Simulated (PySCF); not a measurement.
## Cost against result

Saddle point of CH3BF2, closed shell (CH₃BF₂ ([CH3][B]([F])[F]) → CH₂BF ([CH2][B][F]) + HF; bonds formed: F2–H4; bonds broken: B1–F2, C3–H4), PBE0-D4/def2-TZVP structure:

```tsv
atom	x (Å)	y (Å)	z (Å)
B1	0.1559	-0.1889	0.7126
F2	1.3216	-0.9361	-0.3906
C3	-0.7131	0.3980	-0.2424
H4	0.8818	-0.1270	-0.8198
F5	0.6708	-0.2887	1.8946
H6	-0.9842	-0.1068	-1.1644
H7	-1.3331	1.2496	0.0101
```

Barriers are electronic and count from the start structure reached by relaxing down the imaginary mode.

Program: PySCF 2.14 with density fitting (its default auxiliary sets; JK sets also for MP2 and CCSD(T)). Basis: as named in each row. Cores are frozen in the correlated methods. B3LYP uses VWN-RPA correlation. Extrapolation: Hartree–Fock as exp(−7.88 √X), correlation as X^−2.97.

Times are rough, for one single point on 4 threads of a shared host (Oxide Virtual Turin-like).

The estimate by CCSD(T) at an estimated basis limit (MP2 extrapolated from triple and quadruple zeta, plus CCSD(T) − MP2 in triple zeta) is 401.9 kJ/mol.

| method | basis | time (s) | barrier (kJ/mol) | method less estimate |
| --- | --- | --- | --- | --- |
| HF | STO-3G | 1 | 585.0 | 183.1 |
| B3LYP-D4 | 6-31G | 4 | 410.4 | 8.5 |
| MP2 | def2-QZVPP | 4 | 400.2 | -1.7 |
| PBE0-D4 | def2-SVP | 5 | 400.7 | -1.2 |
| PBE-D4 | def2-SVP | 6 | 374.9 | -27.0 |
| SPW92 | def2-TZVPP | 8 | 358.7 | -43.2 |
| B3LYP-D4 | def2-TZVPP | 8 | 394.9 | -7.0 |
| BHLYP-D4 | def2-TZVPP | 9 | 423.1 | 21.2 |
| PBE0-D4 | def2-TZVPP | 9 | 393.7 | -8.2 |
| CCSD(T) | def2-SVP | 10 | 420.5 | 18.6 |
| PBE-D4 | def2-TZVPP | 11 | 368.5 | -33.4 |
| r2SCAN-D4 | def2-TZVPP | 15 | 390.0 | -11.9 |
| CCSD(T) | def2-TZVPP | 150 | 405.0 | 3.1 |
| wB97M-V | def2-TZVPP | 210 | 394.2 | -7.7 |

All methods are single points on the PBE0-D4 structures.

No T1 diagnostic of these runs exceeds 0.014.

Labels in which every atom is bracketed show which atoms are joined, not bond orders.
